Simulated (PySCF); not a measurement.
Compound: C8H9O (doublet state).
Z-matrix (Å and degrees, GFN2-xTB geometry), rows numbered from 1:
```
C 
C   1  1.3257
C   2  1.4651  1  125.59
C   3  1.4026  2  118.29  1   158.56
C   4  1.4351  3  123.05  2  -172.57
O   5  1.2227  4  123.11  3  -174.12
C   5  1.5214  4  115.17  3     8.89
C   7  1.5256  5  112.70  4   -36.26
C   3  1.3752  2  121.84  1   -24.14
H   1  1.0764  2  121.49  3  -178.91
H   1  1.0771  2  122.50  3     0.05
H   2  1.0821  1  119.60  3   177.62
H   4  1.0800  3  119.98  2     7.64
H   7  1.0905  5  109.35  4  -160.53
H   7  1.0953  5  106.25  4    83.49
H   8  1.0928  7  110.41  5   168.58
H   8  1.0994  7  109.22  5   -74.72
H   9  1.0786  3  120.30  2    -2.37
```

The hyperfine couplings belong to this conformer and change with its torsions.

As a line formula: `C=CC1=CC(=O)CC[CH]1` [radical].

The calculation used UKS B3LYP, pcH-1 on C H O, non-relativistic, mean-field spin-orbit, GIAO in PySCF. Geometry: GFN2-xTB, one conformer, isolated molecule. Couplings are sensitive to structure, and on GFN2-xTB geometries they can be far from those on DFT ones. The frame is twisted about the C2–C3 bond at this geometry (dihedral H12–C2–C3–C4 = -19°); couplings at other torsion angles weren't computed. The SCF solution wasn't tested for stability. ⟨S²⟩ is 0.783 where a pure state has 0.75.

(1) What is the g tensor, term by term?

(2) How much does each term add to the isotropic shift?

(3) What are the electron Larmor frequencies g μB B/h along the three axes at 340 mT?

(4) In a frozen sample, at which fields do the three g values resonate at 9.5, 34, 94 and 263 GHz (hyperfine left aside), and which band first spreads them over more than twice a line width of 0.5 mT?

## Answers

(1) 
```json
{"Δg (ppm)": "relativistic mass correction", "1": "-171", "2": "-171", "3": "-171"}
{"Δg (ppm)": "gauge correction", "1": "-7", "2": "31", "3": "32"}
{"Δg (ppm)": "orbital Zeeman/spin–orbit", "1": "28", "2": "1520", "3": "3684"}
{"Δg (ppm)": "total", "1": "-150", "2": "1381", "3": "3545"}
```

So g = 2.00217, 2.00370, 2.00586 and g_iso = 2.00391; the tensor is rhombic: the two nearest values differ by 41 % of g3 − g1. Axes: g3 points within 11° of the C3–C4 bond.

(2) The orbital-Zeeman/spin–orbit term 1744, the mass correction -171 and the gauge correction 18 ppm, for a total of 1592 ppm. The orbital-Zeeman/spin–orbit term is the largest in size. The mass correction is the same along every axis, so the anisotropy comes from the other two: their spans along these axes are 39 (gauge) and 3656 ppm (orbital Zeeman/spin–orbit).

(3) 9.5278, 9.5351, 9.5454 GHz for g1, g2 and g3, a range of 17.6 MHz.

(4) 
```csv
band,GHz,B(g3) mT,B(g2) mT,B(g1) mT,spread mT
X,9.5,338.38,338.75,339.01,0.62
Q,34.0,1211.06,1212.37,1213.30,2.24
W,94.0,3348.23,3351.84,3354.41,6.18
J,263.0,9367.91,9378.03,9385.20,17.29
```

The spread grows in proportion to the frequency. Q band is the first where it exceeds 1.0 mT.

The Mulliken spin populations are largest on C9 (+0.60), C4 (+0.57), C3 (-0.22) and O6 (+0.18). Three atoms exceed +0.15. The positive populations add up to 1.46 and the negative ones to -0.46, together 2S = 1. The angles at C9 add up to 359.8°, so it is planar.

The HOMO–LUMO gaps are 4.35 eV among the α and 3.41 eV among the β orbitals.

Hardware: one thread, AMD EPYC 7B13 (x86_64), on a shared host. Cost: 83 s of wall time (with the writing of density and orbital grids), 1.1 GiB resident at most.
